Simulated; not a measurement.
Ta(NEt)F3 (C2H5F3NTa) was relaxed with PBE-D4 (def2-SVP) in these states: neutral singlet, neutral triplet. The geometries follow in no particular order.

In the def2 sets Ta takes a core potential; there is no spin–orbit coupling.

A:

```xyz
12

Ta   -0.1594    2.1615    0.4571
N    -0.3432    0.4002    0.3753
C    -0.4403   -1.0221    0.2613
C     0.5583   -1.6005   -0.7461
H    -0.2769   -1.4833    1.2631
H    -1.4791   -1.2971   -0.0357
H     0.4562   -2.7029   -0.8096
H     0.3873   -1.1772   -1.7564
H     1.5996   -1.3650   -0.4469
F    -1.4219    2.7746    1.7373
F    -0.5151    2.8209   -1.2886
F     1.6344    2.4909    0.9891
```

B:

```csv
atom,x (Å),y (Å),z (Å)
Ta1,0.247,1.610,-1.481
N2,0.823,0.170,-0.280
C3,0.636,-0.840,0.668
C4,-0.797,-1.133,1.120
H5,1.137,-1.767,0.275
H6,1.297,-0.595,1.545
H7,-0.817,-1.945,1.874
H8,-1.257,-0.230,1.570
H9,-1.423,-1.442,0.259
F10,0.918,2.989,-0.368
F11,-1.251,2.597,-2.126
F12,0.487,0.585,-3.057
```

Task: Judge from the bond lengths which geometry belongs to which state (an estimate).

Result: A is the neutral singlet (Ta1–N2 1.773 Å, N2–C3 1.430 Å, C3–H6 1.115 Å); B is the neutral triplet (Ta1–N2 1.962 Å, N2–C3 1.397 Å, C3–H6 1.125 Å).

Of two timed runs behind this (PBE-D4/def2-SVP relaxation; inputs of 12 atoms), the shorter took 11 s of wall time and the longer 60 s, on 4 threads of Arm Neoverse V1. Launch command: `dft run in.yaml --threads 4 --pin off --events-out ev --progress --plain --max-ram 8704MiB`. The hosts were shared with other jobs. The program was a development build.
